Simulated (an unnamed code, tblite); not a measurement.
Series CpRu(CO)2X: E(high spin) − E(low spin) (eV) at several levels, gas phase, relaxed structures; the unnamed code, xTB through tblite. Each state is relaxed at the level in the geometry column; the other columns are single points. Core potentials for Ru in the def2 sets, no spin–orbit coupling. xTB has no spin-polarisation term. Singlets are spin-restricted. Names give formal oxidation states. The structures are stationary points that may keep the symmetry of their start.

```json
{"species": "RuCp(CO)2(CN) (C8H5NO2Ru)", "state": "triplet − singlet", "geometry": "r2SCAN-D4/def2-SVP", "GFN1-xTB": "2.25", "GFN2-xTB": "2.39", "PBE-D4/def2-TZVP": "2.49", "r2SCAN-D4/def2-TZVP": "2.44", "PBE0-D4/def2-TZVP": "2.58"}
{"species": "RuCp(CO)2(PH2) (C7H7O2PRu)", "state": "triplet − singlet", "geometry": "PBE-D4/def2-SVP", "GFN1-xTB": "2.14", "GFN2-xTB": "1.97", "PBE-D4/def2-TZVP": "2.05", "r2SCAN-D4/def2-TZVP": "1.98", "PBE0-D4/def2-TZVP": "2.08"}
{"species": "RuCp(CO)2(vinyl) (C9H8O2Ru)", "state": "triplet − singlet", "geometry": "PBE0-D4/def2-SVP", "GFN1-xTB": "2.13", "GFN2-xTB": "2.21", "PBE-D4/def2-TZVP": "2.30", "r2SCAN-D4/def2-TZVP": "2.23", "PBE0-D4/def2-TZVP": "2.38"}
{"species": "RuCp(CO)2Et (C9H10O2Ru)", "state": "triplet − singlet", "geometry": "PBE-D4/def2-SVP", "GFN1-xTB": "2.18", "GFN2-xTB": "2.28", "PBE-D4/def2-TZVP": "2.37", "r2SCAN-D4/def2-TZVP": "2.33", "PBE0-D4/def2-TZVP": "2.43"}
```

Over the 4 species that have every level, the mean is 2.18 at GFN1-xTB, 2.21 at GFN2-xTB, 2.30 at PBE-D4/def2-TZVP, 2.25 at r2SCAN-D4/def2-TZVP, 2.37 at PBE0-D4/def2-TZVP.

The unnamed code was a development build.
